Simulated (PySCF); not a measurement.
# Quadrupole couplings in SMILES [O+]#[C-]->[Au][N]([SiH3])[SiH3], CH6AuNOSi2

Geometry (Å), atoms numbered from 1 in this order:
```xyz
12

Au   -0.004   -0.003    1.779
C    -0.032   -0.001    3.674
O    -0.051    0.000    4.807
N     0.025   -0.005   -0.202
Si    0.047    1.512   -1.060
Si   -0.003   -1.529   -1.049
H     1.224    1.604   -1.986
H     0.123    2.647   -0.087
H    -1.182    1.700   -1.899
H    -1.208   -1.655   -1.933
H    -0.025   -2.658   -0.067
H     1.201   -1.697   -1.928
```

Level of theory for the field gradients with picture change: PBE0/pcSseg-1 (x2c-TZVPall-2c with s functions decontracted on Au), 2c X2C, spin–orbit coupling included (SNSO), isolated molecule, Gaussian nuclear model, PBE0-D3(BJ)/def2-SVP geometry (PySCF integrals, density fitting).

Quadrupole moments (barn): 197Au 0.547, 17O -0.02558, 14N 0.02044. Density functionals give field gradients at transition metals only roughly, most of all for d10 centres.

Task: Give Vzz, the asymmetry η and eQq/h.

Result: 
```json
{"nucleus": "197Au", "atoms": "Au1", "Vzz (au)": "-7.996", "η": "0.27", "eQq/h (MHz)": "-1027.7"}
{"nucleus": "17O", "atoms": "O3", "Vzz (au)": "-0.347", "η": "0.47", "eQq/h (MHz)": "2.09"}
{"nucleus": "14N", "atoms": "N4", "Vzz (au)": "-0.541", "η": "0.18", "eQq/h (MHz)": "-2.60"}
```

Task: Where would the pure NQR of 197Au at Au1 lie?

Result: I = 3/2: ν = ½|eQq/h|(1 + η²/3)^½ = 520 MHz, an estimate for the free molecule; solids mostly lie some per cent lower.

Task: What do the heavy atoms' gradients become without picture change?

Result: 
| atoms | with picture change | without |
| --- | --- | --- |
| Au1 | -7.996 | -11.562 |

Vzz in au. Without picture change the untransformed operator acts on decoupled orbitals, whose amplitude near the nucleus is too large.

Time and hardware: the PySCF run behind this (12 atoms in its input) needed 7.2 min of wall time on one thread of Arm Neoverse V2, with a peak memory of 1.9 GiB. The host was shared, so the time is rough.
